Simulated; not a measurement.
At III, configuration [Xe] 4f14 5d9 6s2 6p4 (not the ground configuration).

Method: scalar-relativistic Kohn-Sham, PBE, spin-polarised, spherical densities, finite nucleus; open shells are filled with parallel spins first (spin-orbit coupling, left out, can overturn this in heavy ions); Fermi nuclear charge, rms radius 5.5391 fm; computed with a radial shooting solver on a logarithmic mesh with Libxc functionals.

Energy parts (hartree):
part                       energy
total                 -22857.5334
kinetic                26095.1391
electron-nucleus      -57181.8435
Hartree                 8639.2458
exchange-correlation    -410.0749

Orbitals (lengths in bohr, moments of r in powers of bohr):
orbital,occ.,eigenvalue (hartree),<r>,<1/r>
1s up,1,-3523.660,0.01529,107.2
1s down,1,-3523.659,0.01529,107.2
2s up,1,-639.6774,0.06431,25.21
2s down,1,-639.6715,0.06431,25.21
2p up,3,-544.4317,0.05883,21.86
2p down,3,-544.4261,0.05883,21.86
3s up,1,-156.8157,0.1659,9.337
3s down,1,-156.8125,0.1659,9.337
3p up,3,-129.7783,0.1685,8.373
3p down,3,-129.7747,0.1685,8.373
3d up,5,-103.4020,0.1528,7.834
3d down,5,-103.3970,0.1528,7.834
4s up,1,-37.67271,0.3633,4.040
4s down,1,-37.66603,0.3633,4.040
4p up,3,-28.81275,0.3884,3.613
4p down,3,-28.80631,0.3884,3.613
4d up,5,-18.92948,0.4063,3.256
4d down,5,-18.92204,0.4063,3.256
4f up,7,-8.11702,0.4175,2.884
4f down,7,-8.10828,0.4173,2.885
5s up,1,-7.80112,0.7868,1.745
5s down,1,-7.76931,0.7863,1.747
5p up,3,-5.23266,0.8903,1.507
5p down,3,-5.19689,0.8895,1.508
5d up,5,-2.35933,1.101,1.191
5d down,4,-2.31787,1.098,1.194
6s up,1,-1.48115,1.843,0.7018
6s down,1,-1.42076,1.840,0.7044
6p up,3,-0.93138,2.269,0.5602
6p down,1,-0.87055,2.292,0.5559

The highest occupied level is 6p down at -23.689 eV. The spin density at the nucleus is -15.517 e/bohr^3 (1s -1.391, 2s -1.452, 3s 0.507, 4s 2.231, 5s -8.266, 6s -7.147). Spin moment in Bohr magnetons: 3. Summed over all electrons, <r^2> = 56.67 bohr^2, which gives a Langevin (diamagnetic) susceptibility term of -44.9 x 10^-6 cm^3/mol. The density falls to 0.001 e/bohr^3 at r = 4.04 bohr. The electron density at the nucleus is 3.807e+06 e/bohr^3 (large components only).

The run behind this took 0.29 s (wall time) on one thread (processor not recorded).
